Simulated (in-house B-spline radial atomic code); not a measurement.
**Removing one electron from Hs8+**

Closed shell [Rn] 5f14. Computed with a B-spline radial code for spherical atoms: Koopmans values of Dirac-Hartree-Fock plus a diagonal self-energy, in second order or with its direct term screened (direct RPA, with the hole-particle interaction, or full time-dependent Hartree-Fock), linearised in energy; no-pair Dirac-Coulomb Hamiltonian, finite nucleus. Shifts add to the Koopmans value (the ΔSCF shift is orbital relaxation alone); the final value takes TDHF screening with Breit and QED.

Command:
```bash
python run_mb.py task.json out
```
Settings (nuclear radius in fm, box in bohr, cutoff in hartree):
```
basis_form          2
Z                   108
core_configuration  [Rn] 5f14
rms_radius          5.96664
mass_number         269
speed_of_light      137.036
box_radius          8.273
lmax                7
intervals           60
virtual_cutoff      46656.0
```

Cost of the run: 3.3 min on 1 thread of Intel(R) Xeon(R) 6975P-C, on a shared host.

Energies in eV:

```json
{"subshell": "6p3/2", "Koopmans": "148.90", "ΔSCF shift": "-0.644", "second order": "?", "direct RPA": "?", "hole-particle": "?", "TDHF": "?", "Breit + QED": "?", "final": "?"}
{"subshell": "5f7/2", "Koopmans": "158.26", "ΔSCF shift": "-3.123", "second order": "-2.358", "direct RPA": "-0.693", "hole-particle": "-1.056", "TDHF": "-1.049", "Breit + QED": "0.269", "final": "157.48"}
{"subshell": "5f5/2", "Koopmans": "162.98", "ΔSCF shift": "-3.321", "second order": "-2.582", "direct RPA": "-0.799", "hole-particle": "-1.181", "TDHF": "-1.176", "Breit + QED": "0.180", "final": "161.98"}
```

What does the self-energy do to 6p3/2?

It shifts the removal energy by 1.276 eV in second order, 0.880 with direct RPA, 0.875 with the hole-particle term and 0.945 with TDHF screening (quasi-particle weight 0.982); Breit and QED add -0.172 eV. The final value is 149.67 eV.
